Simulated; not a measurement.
Values are calculated unless marked as measured or tabulated.
K3+, 16 electrons, occupied as [Ne] 3s2 3p3.5 4s0.5 (fractional occupations, a model configuration).

Level of theory: scalar-relativistic Kohn-Sham, r2SCAN, spin-polarised, spherical densities, finite nucleus; open shells are filled with parallel spins first; meta-GGA in the generalised Kohn-Sham scheme; Fermi nuclear charge, rms radius 3.4349 fm (a radial shooting solver on a logarithmic mesh with Libxc functionals).

Energy parts (hartree):
| part | energy |
|---|---|
| total | -598.68581 |
| kinetic | 602.40676 |
| electron-nucleus | -1398.96754 |
| Hartree | 230.09676 |
| exchange-correlation | -32.22180 |

Orbitals (lengths in bohr, moments of r in powers of bohr; <r^-3> diverges for s and p1/2):
orbital  occ.  eigenvalue (hartree)  <r^-3>      <r^4>
1s up       1             -131.8832       -  0.0002021
1s down     1             -131.8433       -  0.0002019
2s up       1             -14.96259       -    0.05557
2s down     1             -14.94200       -    0.05502
2p up       3             -12.20281   156.1    0.04795
2p down     3             -12.16008   155.6    0.04747
3s up       1              -2.91696       -      4.021
3s down     1              -2.71903       -      4.284
3p up       3              -2.22693   18.22      5.692
3p down   0.5              -2.03632   17.77      6.085
4s up     0.5              -0.90401       -      135.7

The highest occupied level is 4s up at -24.599 eV. Spin moment in Bohr magnetons: 3. The spin density at the nucleus is 3.016 e/bohr^3 (1s -0.850, 2s 0.687, 3s 0.728, 4s 2.451).

Timing: the calculation behind this needed 0.21 s of wall time on one thread (processor not recorded).
